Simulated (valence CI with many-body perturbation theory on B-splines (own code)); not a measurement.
## Hyperfine factors and g values of Rn²³⁺

Computed by relativistic CI+MBPT: three valence electrons over a frozen Dirac-Fock core [Kr] 4d10 4f14, a basis of 11 s, 11 p, 9 d, 7 f, 5 g, 2 h, 1 i functions for each j, with the one-electron correlation potential Σ1 (screened to all orders), the two-electron term Σ2, the three-electron term Σ3, Breit, model QED; selected single and double excitations, second order for the rest (own B-spline code, finite nucleus).

No measured spectrum was set against this ion. As an estimate, levels hold to about 250 cm⁻¹ or 0.2 % of their energy and the worst to 1 %, as in measured heavy ions of charge 2 to 7. The list stops below the first excitations out of the core.

A/g_I is the dipole constant over the nuclear g factor μ/I (μ in nuclear magnetons, uniformly magnetised nucleus), B/Q the quadrupole constant per barn. Both hold the static response of the core; the bare values leave it out. Large factors of s and p1/2 electrons are usually good to 5 to 10 %; those of open d and f shells near neutrality can be off by tens of per cent, and small factors of p3/2, d and f electrons come from cancelling terms and can be off by a factor of two or in sign, in half-filled shells by more. B is blank for J = 1/2, where it vanishes, and for nearly pure S terms. Energies count from the lowest level.

Levels are named by their leading jj configuration (3d3/2^4 stands for four electrons in 3d with j = 3/2), which in mixed levels can hold well under half, so a name can repeat and another be missing.

```json
{"Level": "(5s^2 5p1/2) J=1/2", "E (cm⁻¹)": "0", "g": "0.663", "A/g_I (MHz)": "248000", "A/g_I bare": "237000", "B/Q (MHz/b)": "", "B/Q bare": ""}
{"Level": "(5s^2 5p3/2) J=3/2", "E (cm⁻¹)": "352630", "g": "1.332", "A/g_I (MHz)": "21000", "A/g_I bare": "19100", "B/Q (MHz/b)": "45400", "B/Q bare": "42700"}
{"Level": "(5s 5p1/2^2) J=1/2", "E (cm⁻¹)": "437260", "g": "2.218", "A/g_I (MHz)": "756000", "A/g_I bare": "722000", "B/Q (MHz/b)": "", "B/Q bare": ""}
{"Level": "(5s 5p1/2 5p3/2) J=3/2", "E (cm⁻¹)": "736020", "g": "1.663", "A/g_I (MHz)": "176000", "A/g_I bare": "167000", "B/Q (MHz/b)": "37300", "B/Q bare": "35000"}
{"Level": "(5s 5p1/2 5p3/2) J=5/2", "E (cm⁻¹)": "771430", "g": "1.368", "A/g_I (MHz)": "216000", "A/g_I bare": "206000", "B/Q (MHz/b)": "27500", "B/Q bare": "25800"}
```

The calculation behind this took 88 s of wall time on one thread of Arm Neoverse V1. The host was shared, so the time is rough.
